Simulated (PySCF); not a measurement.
**How methods differ on the ionisation energy of No⁸⁹⁺**

No⁸⁹⁺ [Ne] 3s2 3p1 (2P) → No⁹⁰⁺ [Ne] 3s2 (1S), as a difference of total energies. All numbers are calculated (PySCF 2.14, no relativity, point nucleus, in an uncontracted even-tempered set (16 s from 35 bohr⁻², ratio 2.5; 10 p from 45 bohr⁻², ratio 2.5; 4 d from 170 bohr⁻², ratio 2.7; 4 f from 250 bohr⁻², ratio 2.7)). Correlated levels: outer shells: 1s2 frozen; virtual orbitals above 40 to 60 times the deepest correlated orbital energy dropped. The calculations carry no spin-orbit coupling.

| method | ionisation energy (eV) |
| --- | --- |
| UHF | 12888.2 |
| LDA | 12890.7 |
| PBE | 12893.3 |
| PBE0 | 12892.3 |
| r2SCAN | 12891.0 |
| BP86 | 12894.7 |
| r2SCANh | 12890.9 |
| MP2 (outer shells) | 12887.6 |
| SCS-MP2 (outer shells) | 12887.2 |

A first-order spin-orbit estimate (lowest level to lowest level, LS coupling) adds 533.0 eV.

The gap to the reference is mostly relativistic.

First order in ζ underestimates the shift of j = l − 1/2 levels at high Z.

For comparison: 15200 ± 300 eV (theoretical estimate listed by NIST; NIST Atomic Spectra Database, ionization energies).
